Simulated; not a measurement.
Gas-phase electronic energies from the program, PBE0-D4/def2-TZVP geometries. CCSD(T)/CBS is the MP2 limit (def2-TZVPP, def2-QZVPP) plus CCSD(T) − MP2 in def2-TZVPP, frozen cores. Functionals use def2-TZVPP. Elements past krypton have def2 core potentials. For Sn outer-core shells are correlated without core-valence functions, which leaves a few kJ/mol of doubt a bond. Each species was taken in one conformer, which may not be the lowest.

Reaction (substitution at a C–Si bond): `C[SiH2][SnH2][CH3]` + `BN[SiH2]F` → `BN(C)[SiH2]F` + `[CH3][SnH2][SiH3]`

```csv
level,ΔE (kJ/mol)
PBE-D4,69.8
ωB97X-V,69.4
B2PLYP,72.1
PBE,70.7
r2SCAN,74.3
PBE0,72.6
HF/def2-TZVPP,71.4
SCS-MP2/def2-QZVPP,72.7
```

Question: What does CCSD(T)/CBS give? (An estimate is asked.)

Answer: Computed: +73.2 kJ/mol. The listed levels differ from it by -3.4, -3.8, -1.1, -2.5, 1.1, -0.6, -1.8, -0.5 kJ/mol.

Largest T1 diagnostic among the species: 0.012.

CCSD(T)/CBS has its own doubt, a few kJ/mol and more with outer-core shells, so smaller differences from it don't rank the levels.

Wall-clock times of runs on species here: PBE0-D4/def2-TZVP vibrational analysis (2 runs), 92 s to 2 min each. They ran on 2 to 4 threads of Arm Neoverse V2 (where recorded). Some shared hosts; development build.
